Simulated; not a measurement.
The numbers below are computed, except where a source is named.
No69+, 33 electrons, occupied as [Ar] 3d10 4s2 4p3. Level of theory: scalar-relativistic Kohn-Sham, exchange-only LDA, spin-polarised, spherical densities, point nucleus; open shells are filled with parallel spins first (spin-orbit coupling, left out, can overturn this in heavy ions) (a radial shooting solver on a logarithmic mesh with Libxc functionals).

Normalised radial functions P(r) = r R(r), r in bohr:

r,4p up,4p down
0.001802,0.0495,0.0495
0.002031,0.0595,0.0595
0.002272,0.0706,0.0706
0.002562,0.0847,0.0847
0.002888,0.1014,0.1015
0.00323,0.1199,0.1201
0.003642,0.1433,0.1434
0.004107,0.1708,0.1709
0.00463,0.2031,0.2032
0.005179,0.2380,0.2383
0.005839,0.2813,0.2816
0.006584,0.3311,0.3314
0.007364,0.3838,0.3841
0.008303,0.4472,0.4476
0.009362,0.5178,0.5182
0.01056,0.5949,0.5954
0.01181,0.6717,0.6723
0.01331,0.7574,0.7580
0.01501,0.8433,0.8441
0.01679,0.9200,0.9208
0.01893,0.9927,0.9935
0.02134,1.0482,1.0491
0.02406,1.0775,1.0784
0.02691,1.0719,1.0727
0.03035,1.0203,1.0210
0.03421,0.9113,0.9118
0.03827,0.7504,0.7507
0.04315,0.5110,0.5109
0.04865,0.2051,0.2047
0.05485,-0.1543,-0.1551
0.06135,-0.5164,-0.5175
0.06917,-0.8972,-0.8985
0.07799,-1.2227,-1.2241
0.08724,-1.4273,-1.4284
0.09836,-1.4881,-1.4886
0.1109,-1.3436,-1.3431
0.125,-0.9765,-0.9746
0.1399,-0.4503,-0.4468
0.1577,0.2518,0.2566
0.1778,0.9985,1.0039
0.1989,1.6278,1.6324
0.2242,2.1176,2.1199
0.2528,2.3358,2.3352
0.285,2.2611,2.2585
0.3188,1.9694,1.9666
0.3595,1.5152,1.5136
0.4053,1.0315,1.0316
0.4533,0.6406,0.6418
0.5111,0.3356,0.3371
0.5763,0.1506,0.1519
0.6498,0.0570,0.0577
0.7268,0.0194,0.0197
0.8195,0.0050,0.0051

4p up: eigenvalue -5223.9 eV, 2 radial nodes at r = 0.0522, 0.151 bohr, <r> = 0.261 bohr, 90 % of the charge inside 0.372 bohr. 4p down (empty): eigenvalue -5201.0 eV, 2 radial nodes at r = 0.0522, 0.151 bohr, <r> = 0.261 bohr, 90 % of the charge inside 0.372 bohr.

The calculation behind this took 0.19 s on one thread (processor not recorded).
